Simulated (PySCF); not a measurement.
Input for PySCF:
```python
from pyscf import gto, scf, dft

mol = gto.Mole()
mol.atom = '''
    C    -0.00032390    0.00326018   -0.30776782
    C     0.00123066   -0.01238705    1.16936308
    F    -0.00806551    1.25382298   -0.77656620
    F     1.08144338   -0.60808570   -0.79743600
    F    -1.07587137   -0.62063930   -0.79529858
    N     0.00242871   -0.02444580    2.30773363
'''
mol.basis = '6-31g**'
mol.verbose = 4
mol.build()

mf = dft.RKS(mol)
mf.xc = 'r2scan'
mf.kernel()
```

Q: Estimate the HOMO energy that R2SCAN/6-31G** in PySCF returns for this input.

A: -9.82 eV

Q: Predict the HOMO-LUMO gap from R2SCAN/6-31G**.

A: 8.39 eV

Q: What is the computed dipole moment (R2SCAN/6-31G**)?

A: 1.37 D

Q: What is the computed nuclear repulsion energy (R2SCAN/6-31G**)?

A: 231.5901 Eh
